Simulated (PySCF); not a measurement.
## A ladder of Hamiltonians for Rn⁷⁴⁺ (radon, charge +74)

Occupied: 1s1/2, 2s1/2, 2p1/2, 2p3/2, 3s1/2. Hartree-Fock calculated with PySCF 2.14 in an uncontracted even-tempered set (16 s from 13 bohr⁻², ratio 2.7; 14 p from 15 bohr⁻², ratio 2.7), Gaussian nucleus throughout. NR is non-relativistic, sf-X2C the spin-free one-electron X2C Hamiltonian, X2C adds the bare one-electron spin-orbit term, X2C-SNSO screens it by Boettger's factors, DC is four-component Dirac-Coulomb, and the Gaunt and Breit terms are added at first order (total energies over the DC spinors, levels after relaxing the spinors in that mean field). QED terms are absent. Levels marked empty are virtual spinors of this ion; the basis has s and p functions only, so 3d, which can lie below the n = 4 levels, is absent.

| Hamiltonian | E (hartree) | E − E(DC) (hartree) | CPU seconds |
| --- | --- | --- | --- |
| NR | -14724.2876 | 1564.3423 | 0.44 |
| sf-X2C | -16237.4836 | 51.1462 | 0.32 |
| X2C | -16280.7633 | 7.8665 | 0.32 |
| X2C-SNSO | -16278.5444 | 10.0854 | 0.32 |
| DC | -16288.6298 | 0.0000 | 17 |
| DC+Gaunt | -16264.2106 | 24.4193 | 29 |
| DC+Breit | -16266.3142 | 22.3156 | 79 |

```json
{"level (eV)": "1s1/2", "NR": "-94696.8", "sf-X2C": "-106052.1", "X2C": "-106011.9", "X2C-SNSO": "-106014.0", "DC": "-106166.0", "DC+Gaunt": "-105769.8", "DC+Breit": "-105795.8"}
{"level (eV)": "2s1/2", "NR": "-21546.9", "sf-X2C": "-24861.5", "X2C": "-24851.5", "X2C-SNSO": "-24852.0", "DC": "-24876.0", "DC+Gaunt": "-24830.0", "DC+Breit": "-24833.7"}
{"level (eV)": "2p1/2", "NR": "-21080.3", "sf-X2C": "-22149.9", "X2C": "-24280.8", "X2C-SNSO": "-24217.9", "DC": "-24237.9", "DC+Gaunt": "-24159.0", "DC+Breit": "-24166.2"}
{"level (eV)": "2p3/2", "NR": "-21080.3", "sf-X2C": "-22149.9", "X2C": "-21368.3", "X2C-SNSO": "-21385.2", "DC": "-21400.5", "DC+Gaunt": "-21350.9", "DC+Breit": "-21358.2"}
{"level (eV)": "3s1/2", "NR": "-9079.0", "sf-X2C": "-10128.9", "X2C": "-10127.2", "X2C-SNSO": "-10127.3", "DC": "-10133.1", "DC+Gaunt": "-10120.7", "DC+Breit": "-10122.2"}
{"level (eV)": "3p1/2 (empty)", "NR": "-8802.2", "sf-X2C": "-9234.5", "X2C": "-9803.8", "X2C-SNSO": "-9787.3", "DC": "-9792.6", "DC+Gaunt": "-9772.3", "DC+Breit": "-9774.9"}
{"level (eV)": "3p3/2 (empty)", "NR": "-8802.2", "sf-X2C": "-9234.5", "X2C": "-9021.0", "X2C-SNSO": "-9025.6", "DC": "-9028.9", "DC+Gaunt": "-9016.1", "DC+Breit": "-9018.7"}
{"level (eV)": "4s1/2 (empty)", "NR": "-4919.4", "sf-X2C": "-5344.0", "X2C": "-5343.4", "X2C-SNSO": "-5343.4", "DC": "-5345.5", "DC+Gaunt": "-5341.0", "DC+Breit": "-5341.7"}
```

```
interval (eV)    X2C  X2C-SNSO     DC  DC+Gaunt  DC+Breit
2p3/2 − 2p1/2   2913      2833   2837      2808      2808
3p3/2 − 3p1/2  782.9     761.7  763.7     756.2     756.2
```

Weight of the small component: 1s1/2 0.109, 2s1/2 0.0260, 2p1/2 0.0259, 2p3/2 0.0227, 3s1/2 0.0102, 3p1/2 0.0101, 3p3/2 0.00923, 4s1/2 0.00494.

Koopmans' value for the highest occupied level at DC+Breit: 10122.2 eV, against an ionisation energy of 10120 ± 90 eV (theoretical estimate listed by NIST; NIST Atomic Spectra Database, ionization energies); the former lacks relaxation, correlation, QED and recoil.

The whole ladder took 130 s of wall time on 1 thread of Neoverse-N1 (shared host), launched as `OMP_NUM_THREADS=1 python relrun2.py TASK.json OUT` (a driver that calls PySCF for each Hamiltonian).
